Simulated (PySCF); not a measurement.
# XPS shifts beside NMR shieldings

Compound: Ga(NH2Me)Et3, C₇H₂₀GaN.
Geometry (PBE0-D3(BJ)/def2-SVP, Å), atoms numbered from 1 in this order:
```
atom  x, y, z in Å
Ga1   -0.049   -0.076   -0.362
N2    -0.079   -0.019    1.800
C3     0.545   -1.166    2.456
H4    -1.057    0.073    2.077
H5     0.377    0.852    2.071
H6     0.518   -1.103    3.556
H7     0.031   -2.084    2.140
H8     1.591   -1.242    2.129
C9     1.931   -0.100   -0.673
C10    2.305    0.178   -2.128
H11    2.352   -1.073   -0.360
H12    2.408    0.657   -0.022
H13    3.396    0.177   -2.303
H14    1.873   -0.573   -2.811
H15    1.929    1.159   -2.464
C16   -0.972    1.671   -0.706
C17   -0.225    2.899   -0.190
H18   -1.996    1.643   -0.289
H19   -1.115    1.759   -1.798
H20   -0.737    3.850   -0.417
H21   -0.092    2.879    0.907
H22    0.788    2.968   -0.622
C23   -1.112   -1.747   -0.660
C24   -2.459   -1.784    0.058
H25   -0.509   -2.633   -0.391
H26   -1.276   -1.835   -1.749
H27   -3.051   -2.688   -0.171
H28   -2.347   -1.767    1.158
H29   -3.086   -0.917   -0.206
```

Binding energies: PySCF 2.14.0, delta-SCF UKS SCAN, pcX-2 on the ionised atom, pcseg-1 elsewhere, spin-free X2C. Shieldings: GIAO B3LYP/pcSseg-1 (pcSseg-2 on Ga), non-relativistic, same geometry.

```
atom  isotropic shielding (ppm)
  C3                      150.7
  C9                      176.4
 C10                      166.8
```

Q: What are the C 1s binding energies of these atoms?

A: 
```
atom                     environment  C 1s (eV)  isotropic shielding (ppm)
  C9  carbon bonded to C, Ga and 2 H     288.82                      176.4
 C10      carbon bonded to C and 3 H     289.88                      166.8
  C3      carbon bonded to N and 3 H     292.27                      150.7
```

Q: Among the listed atoms, is the one with the highest binding energy also the least shielded?

A: Yes: C3 has both (292.27 eV, 150.7 ppm).

By binding energy: C9 < C10 < C3. By shielding: C3 < C10 < C9.

Of atoms equivalent by bonding only the ionised one is listed; its partners' own values can differ in this conformer. The structure is a single PBE0-D3(BJ)/def2-SVP conformer in the gas phase; no vibrational or solvent corrections.

Timing: of two timed runs behind this (inputs of 29 atoms), the shorter took 67 s of wall time and the longer 98 s, on 2 threads of Intel Xeon Platinum 8259CL. Of these: B3LYP/pcSseg-1 Ga:pcSseg-2 NMR shielding, 67 s. The hosts were shared, so the times are rough.
